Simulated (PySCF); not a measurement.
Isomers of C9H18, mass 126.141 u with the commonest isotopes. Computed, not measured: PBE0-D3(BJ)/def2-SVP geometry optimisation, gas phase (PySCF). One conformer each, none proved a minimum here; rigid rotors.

**Question.** Order these by out-of-plane moment Σ m c² = (Ia + Ib − Ic)/2, smallest first.
A. `[CH3:1][C@@H:2]1[CH2:3][CH2:4][CH2:5][CH2:6][CH2:7][C@H:8]1[CH3:9]` with C1–C2–C3–C4 165°, C2–C3–C4–C5 89°, C3–C4–C5–C6 -39°, C4–C5–C6–C7 -39°
B. `[CH3:1][CH:2]([CH3:3])[CH:4]1[CH2:5][CH2:6][CH2:7][CH2:8][CH2:9]1` with C1–C2–C4–C5 -58°, C2–C4–C5–C6 -176°, C4–C5–C6–C7 -56°, C5–C6–C7–C8 55°, C6–C7–C8–C9 -54°
C. `[CH3:1][CH2:2][CH2:3][CH2:4][CH2:5][C:6]1([CH3:7])[CH2:8][CH2:9]1` with C1–C2–C3–C4 180°, C2–C3–C4–C5 180°, C3–C4–C5–C6 177°, C4–C5–C6–C7 64°
D. `[CH3:1][CH:2]1[CH2:3][CH2:4][CH2:5][CH2:6][CH2:7][CH2:8][CH2:9]1` with C1–C2–C3–C4 -62°, C2–C3–C4–C5 -64°, C3–C4–C5–C6 -46°, C4–C5–C6–C7 100°

**Answer.** A (32.17 u·Å²), C (42.71 u·Å²), D (49.39 u·Å²), B (59.14 u·Å²).

**Question.** Order these by rotational constant B, smallest first.
A. `[CH3:1][CH:2]([CH3:3])[CH:4]1[CH2:5][CH2:6][CH2:7][CH2:8][CH2:9]1` with C1–C2–C4–C5 -58°, C2–C4–C5–C6 -176°, C4–C5–C6–C7 -56°, C5–C6–C7–C8 55°, C6–C7–C8–C9 -54°
B. `[CH3:1][C@@H:2]1[CH2:3][CH2:4][CH2:5][CH2:6][CH2:7][C@H:8]1[CH3:9]` with C1–C2–C3–C4 165°, C2–C3–C4–C5 89°, C3–C4–C5–C6 -39°, C4–C5–C6–C7 -39°
C. `[CH3:1][CH2:2][CH2:3][CH2:4][CH2:5][C:6]1([CH3:7])[CH2:8][CH2:9]1` with C1–C2–C3–C4 180°, C2–C3–C4–C5 180°, C3–C4–C5–C6 177°, C4–C5–C6–C7 64°
D. `[CH3:1][CH:2]1[CH2:3][CH2:4][CH2:5][CH2:6][CH2:7][CH2:8][CH2:9]1` with C1–C2–C3–C4 -62°, C2–C3–C4–C5 -64°, C3–C4–C5–C6 -46°, C4–C5–C6–C7 100° (methylcyclooctane)

**Answer.** C (558.8 MHz), A (1014 MHz), B (1361 MHz), D (1407 MHz).

**Question.** Order these by rotational constant C, smallest first.
A. `[CH3:1][C@@H:2]1[CH2:3][CH2:4][CH2:5][CH2:6][CH2:7][C@H:8]1[CH3:9]` with C1–C2–C3–C4 165°, C2–C3–C4–C5 89°, C3–C4–C5–C6 -39°, C4–C5–C6–C7 -39°
B. `[CH3:1][CH2:2][CH2:3][CH2:4][CH2:5][C:6]1([CH3:7])[CH2:8][CH2:9]1` with C1–C2–C3–C4 180°, C2–C3–C4–C5 180°, C3–C4–C5–C6 177°, C4–C5–C6–C7 64°
C. `[CH3:1][CH:2]1[CH2:3][CH2:4][CH2:5][CH2:6][CH2:7][CH2:8][CH2:9]1` with C1–C2–C3–C4 -62°, C2–C3–C4–C5 -64°, C3–C4–C5–C6 -46°, C4–C5–C6–C7 100°
D. `[CH3:1][CH:2]([CH3:3])[CH:4]1[CH2:5][CH2:6][CH2:7][CH2:8][CH2:9]1` with C1–C2–C4–C5 -58°, C2–C4–C5–C6 -176°, C4–C5–C6–C7 -56°, C5–C6–C7–C8 55°, C6–C7–C8–C9 -54°

**Answer.** B (539.1 MHz), D (906.1 MHz), A (936.9 MHz), C (1011 MHz).

| SMILES | point group | Ia (u·Å²) | Ib (u·Å²) | Ic (u·Å²) | κ | μa (D) | μb (D) | μc (D) |
| --- | --- | --- | --- | --- | --- | --- | --- | --- |
| C[C@@H]1CCCCC[C@H]1C | C2 | 232.40 | 371.35 | 539.41 | -0.31 | 0.03 | 0.00 | 0.00 |
| CC(C)C1CCCCC1 | C1 | 177.77 | 498.30 | 557.77 | -0.89 | 0.00 | 0.03 | 0.03 |
| CCCCCC1(C)CC1 | C1 | 118.41 | 904.38 | 937.36 | -0.99 | 0.11 | 0.15 | 0.00 |
| CC1CCCCCCC1 | C1 | 239.53 | 359.25 | 499.99 | -0.28 | 0.05 | 0.04 | 0.06 |

Time and hardware: 4 timed runs behind this (PBE0-D3(BJ)/def2-SVP geometry optimisation; inputs of 27 atoms) took 1.8 to 3.2 min of wall time each, on one thread of AMD EPYC 7B13 or Arm Neoverse V1 (where recorded). Some hosts were shared, so the times are rough.
